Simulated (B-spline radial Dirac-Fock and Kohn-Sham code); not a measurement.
**Electron momentum distribution of Pu⁸⁷⁺: Compton profiles**

System: plutonium as Pu⁸⁷⁺, configuration [He] 2s2 2p3.

The computed values come from an atomic code on a B-spline grid: the impulse approximation on Dirac-Fock densities. pz is in atomic units of momentum; subshell profiles are per electron, for a selection of subshells; open shells are spread over both j values by their weights.

```
 pz   J total  J 1s1/2   J 2s1/2   J 2p1/2   J 2p3/2
 10   0.09233  0.00697    0.0193    0.0118    0.0140
 15   0.07955  0.00676    0.0141    0.0114    0.0132
 20   0.06557  0.00648   0.00922    0.0106    0.0118
 30   0.04141  0.00576   0.00308   0.00799   0.00787
 40   0.02604  0.00493   0.00103   0.00526   0.00443
 60   0.01220  0.00336  0.000630   0.00190   0.00116
100  0.003967  0.00138  0.000368  0.000278  9.55e-05
```

**Question.** What is the peak value J(0), and which subshell contributes most to it?

**Answer.** J(0) = 0.1047. The 2s1/2 subshell gives the largest part, 48 %.

Mean momentum ⟨p⟩ by subshell (a.u.): 1s1/2 116, 2s1/2 42.6, 2p1/2 54.8, 2p3/2 43.9.
